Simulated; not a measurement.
Polarisabilities and homonuclear dispersion coefficients (atomic units). Method: scalar-relativistic Kohn-Sham, LDA (Slater exchange, VWN5 correlation), spin-polarised, spherical densities, finite nucleus; open shells are filled with parallel spins first (spin-orbit coupling, left out, can overturn this in heavy ions); Fermi nuclear charge, rms radius of each element as measured or else 0.836 A^(1/3) + 0.57 fm; computed with a radial shooting solver on a logarithmic mesh with Libxc functionals. Response by self-consistent Sternheimer equations with the Hartree and adiabatic LDA kernel, the relativistic mass of each level held fixed and spin-orbit coupling left out. For heavy and open-shell atoms this level of theory can miss by tens of per cent. "Uncoupled" leaves out the induced potential. Quadrupole and octupole values are given only where no p, d or f shell is open.

species      configuration  alpha1 (bohr^3)  alpha1, uncoupled  alpha2 (bohr^5)  alpha3 (bohr^7)     C6     C8  recommended alpha1
Co            [Ar] 3d7 4s2            49.21              89.57                -                -  405.6      -            55 +/- 4
Ta       [Xe] 4f14 5d3 6s2            77.30              160.3                -                -  967.5      -           74 +/- 20
Cm3+              [Rn] 5f7            8.448              18.06                -                -  61.10      -                   -
Bk            [Rn] 5f9 7s2            123.8              236.1                -                -   1816      -          125 +/- 25
Zn2+             [Ar] 3d10            2.998              3.830            10.30            37.33  8.113  99.80                   -
C2+               [He] 2s2            4.249              8.005            5.468            18.21  6.503  61.48                   -

Recommended values: Schwerdtfeger and Nagle, table of static dipole polarisabilities (2023 update), measured or computed.

Timing: 6 timed runs behind this took 0.17 to 2.6 s of wall time each (median 1.4 s), on one thread (processor not recorded).
